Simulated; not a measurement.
Results of a calculation; reference values are marked as such.
Species: Am XXIX. Configuration: [Kr] 4d10 4f14 5s2 5p5 (the NIST ground configuration).

Code: a radial shooting solver on a logarithmic mesh with Libxc functionals. Model: non-relativistic Kohn-Sham, PBE, spin-polarised, spherical densities, point nucleus; open shells are filled with parallel spins first (spin-orbit coupling, left out, can overturn this in heavy ions); relativity is left out, which matters for an element this heavy.

Energy parts (hartree):
part                       energy
total                 -27379.1687
kinetic                27375.0218
electron-nucleus      -63041.3782
Hartree                 8715.5763
exchange-correlation    -428.3886

Orbitals (lengths in bohr, moments of r in powers of bohr; r(90%) holds 90 % of the orbital's charge):
orbital,occ.,eigenvalue (hartree),<r^2>,<r^4>,r(90%),<r>
1s up,1,-3974.425,0.0003383,2.880e-07,0.0283,0.01591
1s down,1,-3974.413,0.0003383,2.880e-07,0.0283,0.01591
2s up,1,-716.8782,0.005180,0.00004478,0.102,0.06651
2s down,1,-716.8725,0.005180,0.00004478,0.102,0.06651
2p up,3,-695.2905,0.003799,0.00002770,0.0903,0.05606
2p down,3,-695.2808,0.003799,0.00002770,0.0903,0.05606
3s up,1,-202.7968,0.03099,0.001419,0.240,0.1650
3s down,1,-202.7899,0.03099,0.001419,0.240,0.1650
3p up,3,-192.1810,0.02821,0.001226,0.232,0.1563
3p down,3,-192.1725,0.02821,0.001226,0.232,0.1563
3d up,5,-172.3880,0.02126,0.0007754,0.208,0.1352
3d down,5,-172.3796,0.02126,0.0007753,0.208,0.1352
4s up,1,-71.44472,0.1357,0.02592,0.493,0.3477
4s down,1,-71.43118,0.1357,0.02589,0.493,0.3476
4p up,3,-66.47245,0.1354,0.02628,0.496,0.3460
4p down,3,-66.45782,0.1353,0.02624,0.496,0.3459
4d up,5,-57.20345,0.1321,0.02629,0.499,0.3397
4d down,5,-57.18819,0.1321,0.02624,0.499,0.3396
4f up,7,-44.34923,0.1190,0.02394,0.490,0.3210
4f down,7,-44.33410,0.1189,0.02387,0.490,0.3208
5s up,1,-33.85719,0.4826,0.3133,0.915,0.6590
5s down,1,-33.77354,0.4826,0.3136,0.915,0.6590
5p up,3,-31.70047,0.5038,0.3441,0.938,0.6723
5p down,2,-31.61710,0.5039,0.3446,0.938,0.6723
5d up,0,-27.79812,0.5486,0.4154,0.987,0.6993
5d down,0,-27.71689,0.5491,0.4165,0.987,0.6995
6s up,0,-19.90858,1.305,2.237,1.49,1.085
6s down,0,-19.87405,1.307,2.244,1.49,1.085

The highest occupied level is 5p down at -860.35 eV. The density falls to 0.001 e/bohr^3 at r = 1.51 bohr.

Timing: the calculation behind this took 0.2 s of wall time on one thread (processor not recorded).
